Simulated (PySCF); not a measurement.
## Computed vibrations of ThS2

ThS2 (singlet). PySCF 2.14.0, RKS PBE, Th Stuttgart RSC 1997 with ECP60, S def2-SVP; non-relativistic Hamiltonian with scalar-relativistic core potentials where named; density fitting; no spin-orbit coupling. Central differences of gradients.

```xyz
3

Th    0.0000    0.0000    0.0000
S     0.0000    0.0000    2.4550
S     0.0000    0.0000   -2.4550
```

Run from Python with OMP_NUM_THREADS=2. Where DIIS fails, smearing, a level shift and second-order steps follow.
It took 38 s on 2 threads of Intel(R) Xeon(R) Platinum 8259CL CPU @ 2.50GHz (Skylake/Cascade Lake), with other jobs on the host.

**Question.** What are the harmonic wavenumbers and infrared intensities?

**Answer.** Modes are labelled in D∞h; negative numbers are unstable modes, those under 60 cm⁻¹ near the noise; a finer grid moves soft modes by up to 10 cm⁻¹.
```tsv
cm⁻¹	km/mol	symmetry
-92	–	πu
-92	–	πu
404	194.4	σu+
414	0.0	σg+
```

**Question.** Is this a minimum?

**Answer.** No: 2 unstable; the lowest moves the atoms so:
```
Th   0.02 -0.19  0.00
S   -0.06  0.69  0.00
S   -0.06  0.69  0.00
```
